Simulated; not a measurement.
The numbers below are computed, except where a source is named.
Ionisation ladder of uranium, from U+ to U12+. Each ion is in the ground configuration listed by NIST, and IE = E(next ion) - E(this ion). Code: a radial shooting solver on a logarithmic mesh with Libxc functionals. Model: Dirac Kohn-Sham, PBE, spin-unpolarised, spherical densities, point nucleus; open shells fill j = l - 1/2 first.

species  configuration  E (hartree)  IE, Delta-SCF (eV)  -e(HOMO) (eV)   HOMO  <r> HOMO (bohr)  IE, NIST (eV)       kind  error (eV)
U+        [Rn] 5f3 7s2  -28082.7269              11.958          9.892  7s1/2             3.70           11.6       exp.      +0.358
U2+           [Rn] 5f4  -28082.2875              19.467         13.437  5f5/2             1.53           19.8       exp.      -0.333
U3+           [Rn] 5f3  -28081.5721              32.772         25.835  5f5/2             1.40             37       exp.      -3.928
U4+           [Rn] 5f2  -28080.3677              47.587         39.957  5f5/2             1.32             46     theory      +1.587
U5+           [Rn] 5f1  -28078.6189              63.634         55.421  5f5/2             1.25             62  semi-emp.      +1.634
U6+               [Rn]  -28076.2804              89.486         82.920  6p3/2             1.68             89     theory      +0.486
U7+           [Hg] 6p5  -28072.9919              102.84         96.111  6p3/2             1.64            101     theory        +1.8
U8+           [Hg] 6p4  -28069.2124              116.52         109.63  6p3/2             1.61            116     theory        +0.5
U9+           [Hg] 6p3  -28064.9305              130.47         123.45  6p3/2             1.59            129     theory        +1.6
U10+          [Hg] 6p2  -28060.1358              159.28         151.47  6p1/2             1.43            158     theory        +1.3
U11+          [Hg] 6p1  -28054.2822              175.11         167.15  6p1/2             1.41            173     theory        +2.1
U12+              [Hg]  -28047.8470              214.09         205.49  6s1/2             1.30            210     theory        +4.1

Reference values: NIST Atomic Spectra Database (exp. = measured, semi-emp. = semi-empirical, theory = theoretical value adopted there). Errors are taken from the NIST values before rounding. The ionisation energy per charge of the ion left behind rises most, in proportion, at U3+ ([Rn] 5f3), from 6.489 to 8.193 eV. Against the entries that are not theoretical the mean signed error is -1.7 % and the largest -10.7 %. Spin polarisation and multiplet splitting are left out, so open shells lie too high by an amount that depends on their filling.

Beside tabulated values, note that spin-unpolarised runs miss the spin-polarisation part of the exchange energy of open shells.

Cost: 13 timed runs behind this needed 0.23 to 4.9 s of wall time each (median 0.26 s), on one thread (processor not recorded).
